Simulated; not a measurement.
Input (RPA@PBE/cc-pV(Q+d)Z): A basis named .json is the Basis Set Exchange file of that set.

Input:
```yaml
crystal:
  periodic: [false, false, false]
  atoms:
    - {symbol: C, position_ang: [-2.30216103, -0.14361102, -0.01517461]}
    - {symbol: C, position_ang: [-0.81955221, -0.21059360, 0.14467125]}
    - {symbol: C, position_ang: [-0.04262457, -0.98401896, 0.92325785]}
    - {symbol: C, position_ang: [1.35786221, -0.82421183, 0.86431402]}
    - {symbol: C, position_ang: [1.66925917, 0.15436180, -0.03626931]}
    - {symbol: S, position_ang: [0.26024611, 0.83179191, -0.76578990]}
    - {symbol: H, position_ang: [-2.68972312, 0.84420241, 0.24237733]}
    - {symbol: H, position_ang: [-2.77143781, -0.87445481, 0.64196590]}
    - {symbol: H, position_ang: [-2.60594004, -0.36330563, -1.04073074]}
    - {symbol: H, position_ang: [2.08039212, -1.38367695, 1.43799478]}
    - {symbol: H, position_ang: [2.64606964, 0.51700598, -0.31376392]}
basis:
  gaussian:
    orbitals: cc-pV_Q+d_Z.json
hamiltonian:
  xc: pbe
magnetization: {spin_polarized: true, initial_magnetization: 1}
correlation: {method: rpa, electrons: outside_noble_gas}
```

Output:

```
WARN dft: RAYON_NUM_THREADS=4 ignored (pool sized by the plan → 4); use --threads N
Functional definition: PBE
integrals: 4.33 GiB planned
2889 factors; integrals over basis functions are off by at most 1.1e-3 eV
mean field: 5.96 GiB planned
mean field evaluation 1: about -16065.1776 eV, gradient 7.1e1 eV
mean field evaluation 2: about -16065.1722 eV, gradient 7.1e1 eV
mean field evaluation 4: about -16076.4946 eV, gradient 4.8e1 eV
mean field evaluation 8: about -16090.5242 eV, gradient 2.3e0 eV
mean field evaluation 16: about -16090.5503 eV, gradient 1.4e-2 eV
mean field evaluation 32: about -16087.2947 eV, gradient 1.6e1 eV
mean field evaluation 64: about -16059.2328 eV, gradient 5.1e1 eV
mean field -16090.55035032 eV, -591.3168188075 hartree, gradient 2.2e-6 eV, S^2 0.756214; 3 other end points of the search recorded, 0 dependent functions left out
10 core orbitals not correlated
reference -16047.42299952 eV, -589.7319178984 hartree; 16, 15 occupied and 463, 464 virtual orbitals, 2889 factors
Total energy: -16092.63247766 eV, -591.3933355758 hartree
```
